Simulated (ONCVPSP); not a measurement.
## Transferability test, ONCV potential for francium (Fr)

```
Element                 : Fr (Z = 87)
Generator               : ONCVPSP 4.0.1
Type                    : optimised norm-conserving Vanderbilt (ONCV)
Functional              : PBE
Relativity              : scalar-relativistic
Frozen core             : [Xe] 4f14 5d10
Valence charge          : 9
Reference configuration : 6s2 6p6 (charge +1)
Partial waves           : 6s: rc 1.90 bohr, ncon 3, nbas 6, qcut 2.9 1/bohr, 1 projector; 6p: rc 2.85 bohr, ncon 3, nbas 6, qcut 5.3 1/bohr, 2 projectors, debl 2.7 Ha; d scattering state at 0.34 Ha: rc 2.85 bohr, ncon 4, nbas 8, qcut 3.4 1/bohr, 1 projector
Local potential         : polynomial inside 1.65 bohr (lpopt 1, dvloc0 6 Ha)
Core correction         : Teter function, fcfact 2, rcfact 1.1
```

In the d channel the program set the typed energies aside and used 0.050 Ha.

Energies are relative to the spin-unpolarised reference configuration 6s2 6p6; without spin polarisation the order of configurations can differ from experiment.

```tsv
valence configuration	charge	ΔE all-electron (eV)	error AE − PS (meV)
6s2 6p6 7s1	0	-4.035	+131
6s2 6p6 7s0.5	+0.5	-2.501	+88
6s2 6p6 7p1	0	-2.429	+1.1
6s2 6p6 6d1	0	-2.109	+4.4
```

Levels in the configuration 6s2 6p6 6d1:

```
level  all-electron (eV)  pseudo (eV)
   6s            -29.062      -29.058
   6p            -12.813      -12.806
   6d             -0.610       -0.609
```

Run time: the ONCVPSP run behind this took 4.7 s of wall time on one thread (processor not recorded).
